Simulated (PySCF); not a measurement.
C7H7NO2.
SMILES with atom numbers: `[CH3:1][O:2][C:3](=[O:4])[c:5]1[cH:6][cH:7][cH:8][n:9][cH:10]1` (hydrogens: H11, H12, H13 on C1; H14 on C6; H15 on C7; H16 on C8; H17 on C10)

Torsions of this conformer, `[CH3:1][O:2][C:3](=[O:4])[c:5]1[cH:6][cH:7][cH:8][n:9][cH:10]1`: C1–O2–C3–O4 0°, O2–C3–C5–C6 -178°.

The closed-shell ground state was solved at several levels (PySCF, density fitting, gas phase, non-relativistic). The structure is a single PBE0-D3(BJ)/def2-SVP conformer in the gas phase; no vibrational or solvent corrections.

```csv
level,basis functions,HOMO (eV),LUMO (eV),gap (eV),dipole (D)
mPW1PW91/pcSseg-1,205,-7.66,-1.72,5.94,0.51
PBE0/pcSseg-1,205,-7.62,-1.70,5.92,0.52
```

What might PBE0/def2-SVPD (262 basis functions) give for the same quantities?

HOMO -7.64 eV, LUMO -1.77 eV, gap 5.87 eV, dipole 0.35 D.

Over all these levels, which gives the widest orbital gap and which the narrowest?

mPW1PW91/pcSseg-1 (global hybrid, 25 % exact exchange) has the widest, 5.94 eV, and PBE0/def2-SVPD (global hybrid, 25 % exact exchange) the narrowest, 5.87 eV. Functional and basis both differ between the two, so the spread mixes both effects.

How far do the dipole and the HOMO energy spread over the levels?

The dipole runs from 0.35 to 0.52 D (mean 0.46 D) and the HOMO from -7.66 to -7.62 eV.

Wall-clock times with 17 atoms in the input: mPW1PW91/pcSseg-1 NMR shielding, 31 s; PBE0/pcSseg-1 NMR shielding, 33 s; TDDFT PBE0/def2-SVPD, 7.1 min. They ran on one thread (processor not recorded). This isn't a like-for-like benchmark.
